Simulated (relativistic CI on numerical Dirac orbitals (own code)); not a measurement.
Method of calculation: Dirac-Coulomb-Breit CI, orbitals from a KLI potential per configuration, model QED, unscaled Slater integrals (own radial code, finite nucleus).

The strongest absorption lines from the ground level of an ion, among the configurations computed and to levels below about 71 eV (vacuum wavelength in nm, gf): 18.254 (0.023), 19.762 (0.2), 20.849 (0.049), 25.529 (0.032), 29.872 (0.74).

Question: Which ion is it?
A. Mc XII
B. Rg VIII
C. Ts XIV
D. Nh X

Answer: A. Mc XII has 104 electrons and the ground level 6s2.6p6.6d4 3P_0; the strongest line goes to 6s2.6p6.6d3.7p 3D°_1. The pattern of lines fixes the number of electrons, and along that sequence the line energies rise steadily with the charge (about as its square where n changes within one kind of shell, about linearly where n is kept but much faster in heavy ions where fine structure, which grows about as Z⁴, sets the gap, and irregularly where shells cross), which fixes Z. Configurations outside the model, such as inner-shell arrays, can give stronger lines. At this charge energies of transitions that change n are usually good to better than 1 %, and those within a shell (Δn = 0) to a few per cent. Terms inside the open d or f shell come out 10 to 20 % too wide with unscaled integrals. Levels and lines within the n = 5 or 6 shells can be off by up to 10 % or somewhat more, and those that change n by about 2 %, since core polarisation is missing.

LS names give the leading component of a level, which can be under half, so a name can repeat, a term be missing and a line seem to break the LS rules.

The calculation behind this took 3 s on one thread of Intel Xeon Platinum 8488C (Sapphire Rapids). The host was shared with other jobs, which can slow a run.
